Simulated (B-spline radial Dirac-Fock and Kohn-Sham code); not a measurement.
Kohn-Sham estimates against Dirac-Fock for the levels of Fm

System: the free fermium atom in the configuration [Rn] 5f12 7s1 7p1 (not the ground configuration).

The density-functional columns are spherical, spin-unpolarised Dirac-Kohn-Sham results without Breit or QED terms: −ε is minus the orbital energy of the initial state and ΔSCF the difference of two total energies. The reference in the last column comes from multi-electron Dirac-Fock with separately optimised hole states, Breit and Lamb-shift corrections added in first order. All numbers are from a B-spline atomic structure program, in eV; a selection of levels is shown. For the 1s level of heavy atoms much of the gap between ΔSCF and the reference is the Breit and QED part, -991.4 eV here; for other levels the error of the functional can be larger.

```csv
level,LDA −ε,LDA ΔSCF,Dirac-Fock
1s,142037.4,142924.2,141925.0
2s,27409.9,27580.3,27590.1
2p1/2,26558.2,26786.4,26646.8
2p3/2,20718.1,20883.2,20872.0
3s,7097.8,7146.9,7220.4
3p1/2,6697.3,6751.5,6790.7
3p3/2,5322.7,5366.7,5420.7
3d3/2,4688.0,4742.3,4760.2
3d5/2,4423.7,4474.7,4499.8
4s,1891.6,1911.4,1964.2
4p1/2,1704.4,1724.5,1764.8
4p3/2,1331.0,1348.3,1389.8
4d3/2,1034.0,1051.7,1077.1
4d5/2,967.7,984.7,1010.4
5s,435.4,444.5,462.7
5p1/2,357.7,366.6,379.0
5p3/2,260.4,268.4,283.9
5d3/2,146.4,153.9,159.8
5d5/2,132.0,139.3,145.5
5f,6.87,12.88,9.54
6p1/2,38.52,43.96,42.83
6p3/2,23.81,28.68,27.49
7s,5.41,8.09,6.90
7p,1.80,3.57,3.08
```

Values without a named source are computed, but for edge energies of neutral atoms, which are taken from tables.
